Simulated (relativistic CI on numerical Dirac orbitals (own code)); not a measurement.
# Energy levels of Og⁸⁵⁺

Computed by Dirac-Coulomb-Breit CI, orbitals from a KLI potential per configuration, QED by a radiative potential, unscaled Slater integrals (own radial code, finite nucleus).

Configurations in the expansion (outside the closed core [Ar] 3d10): 4s2.4p3, 4s2.4p2.4d, 4s.4p4, 4s2.4p.4d2, 4s2.4p2.4f, 4p5, 4s.4p3.4d, 4s2.4p.4f2, 4s.4p3.4f, 4s2.4p.4d.4f, 4p3.4d2, 4s.4p2.4d2, 4p3.4f2, 4p4.4d, 4s.4p2.4d.4f, 4s2.4p2.5s. Levels of other configurations are missing.

The lowest level is 4s2.4p3 2P°_3/2, with 50 % of that term; Hund's rules for 4s2.4p3 give 4S° with J = 3/2, of which the calculation keeps J, while another term leads.

| No. | Configuration | Term | J | E (10³ cm⁻¹) | % | Next component (%) | jj configuration (%) |
| --- | --- | --- | --- | --- | --- | --- | --- |
| 1 | 4s2.4p3 | 2P° | 3/2 | 0.0 | 50 | 28 2D° | 4p3/2 (100) |
| 2 | 4p2(1S).4d | 2D | 3/2 | 2609.5 | 44 | 32 4F | 4p1/2^2 4d3/2 (100) |
| 3 | 4p2(1S).4d | 2D | 5/2 | 4506.7 | 37 | 18 4D | 4p1/2^2 4d5/2 (100) |
| 4 | 4p2(1S).4f | 2F° | 5/2 | 7258.1 | 42 | 29 4G° | 4p1/2^2 4f5/2 (100) |
| 5 | 4p2(1S).4f | 2F° | 7/2 | 7873.0 | 38 | 17 4F° | 4p1/2^2 4f7/2 (100) |
| 6 | 4s2.4p3 | 4S° | 3/2 | 10480.0 | 55 | 44 2D° | 4p1/2 4p3/2^2 (100) |
| 7 | 4s2.4p3 | 2D° | 5/2 | 10551.4 | 100 |  | 4p1/2 4p3/2^2 (100) |
| 8 | 4s2.4p3 | 2P° | 1/2 | 10663.5 | 100 |  | 4p1/2 4p3/2^2 (100) |
| 9 | 4s.4p4(3P) | 4P | 5/2 | 12306.0 | 66 | 32 2D | 4s 4p3/2^2 (98) |
| 10 | 4s.4p4(1S) | 2S | 1/2 | 12548.3 | 63 | 22 4P | 4s 4p3/2^2 (95) |
| 11 | 4s.4p4(3P) | 2P | 3/2 | 12560.1 | 49 | 31 2D | 4s 4p3/2^2 (91) |
| 12 | 4p2(3P).4d | 4F | 5/2 | 13060.5 | 46 | 44 2F | 4p1/2 4p3/2 4d3/2 (99) |
| 13 | 4p2(3P).4d | 4F | 3/2 | 13079.8 | 40 | 26 4D | 4p1/2 4p3/2 4d3/2 (98) |
| 14 | 4p2(3P).4d | 4D | 1/2 | 13080.8 | 80 | 15 2P | 4p1/2 4p3/2 4d3/2 (99) |
| 15 | 4p2(1D).4d | 2G | 7/2 | 13144.6 | 58 | 25 2F | 4p1/2 4p3/2 4d3/2 (100) |
| 16 | 4p2(3P).4d | 2D | 5/2 | 13388.5 | 39 | 27 2F | 4p1/2 4p3/2 4d3/2 (99) |
| 17 | 4p2(1D).4d | 2D | 3/2 | 13426.3 | 37 | 27 2P | 4p1/2 4p3/2 4d3/2 (92) |
| 18 | 4p2(1D).4d | 2P | 1/2 | 13438.7 | 40 | 32 4P | 4p1/2 4p3/2 4d3/2 (96) |
| 19 | 4p2(3P).4d | 4D | 7/2 | 14829.5 | 49 | 35 4F | 4p1/2 4p3/2 4d5/2 (100) |
| 20 | 4s.4p3(2P°)<3P°>.4d | 4D° | 5/2 | 14882.6 | 29 | 19 4F° | 4s 4p3/2 4d3/2 (99) |
| 21 | 4s.4p3(2P°)<3P°>.4d | 4D° | 3/2 | 14890.1 | 30 | 18 6D° | 4s 4p3/2 4d3/2 (99) |
| 22 | 4s.4p3(2P°)<3P°>.4d | 4P° | 1/2 | 14896.7 | 48 | 23 6D° | 4s 4p3/2 4d3/2 (99) |
| 23 | 4p2(1D).4d | 2G | 9/2 | 14915.3 | 66 | 34 4F | 4p1/2 4p3/2 4d5/2 (100) |
| 24 | 4p2(3P).4d | 2P | 3/2 | 14948.3 | 49 | 22 4P | 4p1/2 4p3/2 4d5/2 (99) |
| 25 | 4s.4p3(2P°)<3P°>.4d | 2F° | 7/2 | 14972.3 | 28 | 22 4F° | 4s 4p3/2 4d3/2 (99) |
| 26 | 4p2(3P).4d | 2F | 5/2 | 14978.5 | 39 | 33 2D | 4p1/2 4p3/2 4d5/2 (100) |
| 27 | 4p2(3P).4d | 4P | 5/2 | 15115.6 | 43 | 35 2D | 4p1/2 4p3/2 4d5/2 (99) |
| 28 | 4s.4p3(2P°)<1P°>.4d | 2D° | 3/2 | 15116.4 | 35 | 19 4D° | 4s 4p3/2 4d3/2 (94) |
| 29 | 4p2(1D).4d | 2F | 7/2 | 15147.1 | 69 | 18 4F | 4p1/2 4p3/2 4d5/2 (99) |
| 30 | 4s.4p3(2P°)<1P°>.4d | 2F° | 5/2 | 15175.0 | 37 | 20 4G° | 4s 4p3/2 4d3/2 (96) |
| 31 | 4p2(3P).4d | 2D | 3/2 | 15187.2 | 60 | 23 2P | 4p1/2 4p3/2 4d5/2 (99) |
| 32 | 4s.4p3(4S°)<3S°>.4d | 4D° | 1/2 | 15193.6 | 44 | 41 2P° | 4s 4p3/2 4d3/2 (96) |
| 33 | 4p2(3P).4d | 2P | 1/2 | 15201.5 | 55 | 38 2S | 4p1/2 4p3/2 4d5/2 (99) |
| 34 | 4p.4d2(3F) | 4G° | 5/2 | 15727.1 | 48 | 36 2F° | 4p1/2 4d3/2^2 (96) |
| 35 | 4p.4d2(1S) | 2P° | 1/2 | 16028.6 | 49 | 34 4D° | 4p1/2 4d3/2^2 (96) |
| 36 | 4p.4d2(3F) | 2D° | 3/2 | 16108.1 | 41 | 29 4F° | 4p1/2 4d3/2^2 (94) |
| 37 | 4s.4p3(2P°)<3P°>.4d | 4F° | 9/2 | 16623.8 | 52 | 24 6D° | 4s 4p3/2 4d5/2 (99) |
| 38 | 4s.4p3(2P°)<3P°>.4d | 2D° | 5/2 | 16782.9 | 30 | 28 4D° | 4s 4p3/2 4d5/2 (98) |
| 39 | 4s.4p3(2P°)<3P°>.4d | 2F° | 7/2 | 16855.5 | 31 | 31 4D° | 4s 4p3/2 4d5/2 (97) |
| 40 | 4s.4p3(2P°)<3P°>.4d | 2D° | 3/2 | 16881.5 | 37 | 24 2P° | 4s 4p3/2 4d5/2 (97) |
| 41 | 4s.4p3(4S°)<3S°>.4d | 4D° | 7/2 | 16950.5 | 36 | 30 2F° | 4s 4p3/2 4d5/2 (94) |
| 42 | 4s.4p3(2P°)<3P°>.4d | 2P° | 1/2 | 17046.2 | 50 | 32 4D° | 4s 4p3/2 4d5/2 (98) |
| 43 | 4s.4p3(2P°)<1P°>.4d | 2P° | 3/2 | 17077.5 | 33 | 19 4P° | 4s 4p3/2 4d5/2 (94) |
| 44 | 4s.4p3(2P°)<1P°>.4d | 2D° | 5/2 | 17120.6 | 37 | 25 2F° | 4s 4p3/2 4d5/2 (94) |
| 45 | 4s.4p2(1S)<2S>.4d2(3F) | 4F | 3/2 | 17515.0 | 44 | 22 6G | 4s 4p1/2^2 4d3/2^2 (100) |
| 46 | 4p.4d2(3F) | 4G° | 7/2 | 17518.7 | 40 | 17 2G° | 4p1/2 4d3/2 4d5/2 (80) |
| 47 | 4p.4d2(1G) | 2H° | 9/2 | 17545.1 | 41 | 21 2G° | 4p1/2 4d3/2 4d5/2 (71) |
| 48 | 4p.4d2(3P) | 2D° | 5/2 | 17549.4 | 20 | 18 4F° | 4p1/2 4d3/2 4d5/2 (82) |
| 49 | 4p.4d2(3P) | 4D° | 3/2 | 17604.6 | 40 | 24 2D° | 4p1/2 4d3/2 4d5/2 (93) |
| 50 | 4s.4p2(1S)<2S>.4d2(3F) | 4F | 5/2 | 17604.7 | 22 | 20 2F | 4s 4p1/2^2 4d3/2^2 (99) |
| 51 | 4p.4d2(3P) | 4P° | 1/2 | 17631.9 | 49 | 28 4D° | 4p1/2 4d3/2 4d5/2 (99) |
| 52 | 4s.4p2(3P)<4P>.4d2(1S) | 4P | 1/2 | 17726.6 | 42 | 17 2P | 4s 4p1/2^2 4d3/2^2 (98) |
| 53 | 4p2(1D).4f | 2G° | 7/2 | 17738.4 | 50 | 29 4G° | 4p1/2 4p3/2 4f5/2 (83) |
| 54 | 4p2(3P).5s | 4P | 1/2 | 17740.8 | 44 | 32 2S | 4p1/2^2 5s (99) |
| 55 | 4p2(3P).4f | 4G° | 5/2 | 17741.5 | 39 | 21 2D° | 4p1/2 4p3/2 4f5/2 (82) |
| 56 | 4p2(3P).4f | 4F° | 3/2 | 17759.2 | 71 | 15 2D° | 4p1/2 4p3/2 4f5/2 (96) |
| 57 | 4p2(3P).4f | 2F° | 7/2 | 17766.5 | 21 | 19 4s2.4p.4d2 2F° | 4p1/2 4p3/2 4f5/2 (55) |
| 58 | 4p2(1D).4f | 2F° | 5/2 | 17786.6 | 43 | 9 2D° | 4p1/2 4p3/2 4f5/2 (68) |
| 59 | 4p2(1D).4f | 2D° | 3/2 | 17888.0 | 49 | 22 4D° | 4p1/2 4p3/2 4f5/2 (84) |
| 60 | 4p2(1D).4f | 2H° | 9/2 | 17903.8 | 39 | 16 2G° | 4p1/2 4p3/2 4f5/2 (69) |
| 61 | 4p2(1D).4f | 2P° | 1/2 | 17932.9 | 65 | 34 4D° | 4p1/2 4p3/2 4f5/2 (99) |
| 62 | 4p.4d2(3F) | 4D° | 5/2 | 17951.4 | 18 | 18 2D° | 4p1/2 4d3/2 4d5/2 (63) |
| 63 | 4p.4d2(3P) | 2P° | 3/2 | 17971.8 | 28 | 16 4D° | 4p1/2 4d3/2 4d5/2 (82) |
| 64 | 4p.4d2(1G) | 2F° | 7/2 | 18051.0 | 27 | 17 2G° | 4p1/2 4d3/2 4d5/2 (54) |
| 65 | 4p2(3P).4f | 4F° | 9/2 | 18325.3 | 46 | 38 4G° | 4p1/2 4p3/2 4f7/2 (99) |
| 66 | 4p2(3P).4f | 2G° | 7/2 | 18346.7 | 41 | 37 4D° | 4p1/2 4p3/2 4f7/2 (94) |
| 67 | 4p2(1D).4f | 2D° | 5/2 | 18357.2 | 48 | 31 4D° | 4p1/2 4p3/2 4f7/2 (99) |
| 68 | 4p2(1D).4f | 2H° | 11/2 | 18387.0 | 66 | 34 4G° | 4p1/2 4p3/2 4f7/2 (100) |
| 69 | 4p2(1D).4f | 2F° | 7/2 | 18390.9 | 72 | 9 2G° | 4p1/2 4p3/2 4f7/2 (96) |
| 70 | 4p2(1D).4f | 2G° | 9/2 | 18404.3 | 71 | 10 4F° | 4p1/2 4p3/2 4f7/2 (95) |

Energies count from the lowest computed level; ° marks odd parity. Percentages are summed over parent terms; the parents shown are those of the largest component, closed shells are left out there, and <> holds an intermediate term. Filled j subshells are mostly left out of the jj labels.

The mean weight of the leading LS term, summed over parents, in these 70 levels is 46 %, and that of the leading jj configuration (from the same eigenvectors) 93 %, so jj coupling describes them better and the LS labels are nominal.

At this charge energies of transitions that change n are usually good to better than 1 %, and those within a shell (Δn = 0) to a few per cent.

LS names give the leading component of a level, which can be under half, so a name can repeat, a term be missing and a line seem to break the LS rules.

The run behind this took 1.8 s of wall time on one thread (processor not recorded).
